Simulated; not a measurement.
The numbers below are computed, except where a source is named.
Species: Zn10+. Configuration: [Ne] 3s2 3p(1/2: 1, 3/2: 4) 3d(3/2: 3, 5/2: 0) (not the ground configuration).

Code: a radial shooting solver on a logarithmic mesh with Libxc functionals. Model: Dirac Kohn-Sham, BLYP, spin-unpolarised, spherical densities, finite nucleus; Fermi nuclear charge, rms radius 3.9283 fm.

Energy parts (eV):
total: -47730.030
kinetic: 48649.868
electron-nucleus: -109531.333
Hartree: 14863.564
exchange-correlation: -1712.128

Orbitals (lengths in bohr, moments of r in powers of bohr):
1s1/2: occ. 2; eigenvalue (eV) -9807.257; <r^2> 0.003405; <1/r> 30.23; small-component weight 1.17e-02
2s1/2: occ. 2; eigenvalue (eV) -1440.441; <r^2> 0.05998; <1/r> 6.634; small-component weight 2.25e-03
2p1/2: occ. 2; eigenvalue (eV) -1302.942; <r^2> 0.04688; <1/r> 6.589; small-component weight 2.23e-03
2p3/2: occ. 4; eigenvalue (eV) -1278.988; <r^2> 0.04838; <1/r> 6.432; small-component weight 2.19e-03
3s1/2: occ. 2; eigenvalue (eV) -376.0323; <r^2> 0.4455; <1/r> 2.300; small-component weight 6.06e-04
3p1/2: occ. 1; eigenvalue (eV) -331.1691; <r^2> 0.4509; <1/r> 2.213; small-component weight 5.72e-04
3p3/2: occ. 4; eigenvalue (eV) -327.1804; <r^2> 0.4607; <1/r> 2.179; small-component weight 5.63e-04
3d3/2: occ. 3; eigenvalue (eV) -253.3842; <r^2> 0.4363; <1/r> 2.007; small-component weight 4.85e-04
3d5/2: occ. 0; eigenvalue (eV) -252.7139; <r^2> 0.4390; <1/r> 1.999; small-component weight 4.83e-04

The highest occupied level is 3d3/2 at -253.38 eV. Summed over all electrons, <r^2> = 4.908 bohr^2, which gives a Langevin (diamagnetic) susceptibility term of -3.89 x 10^-6 cm^3/mol. The density falls to 0.001 e/bohr^3 at r = 1.76 bohr. The electron density at the nucleus is 2.515e+04 e/bohr^3.

Time and hardware: the run behind this took 0.09 s on one thread (processor not recorded).
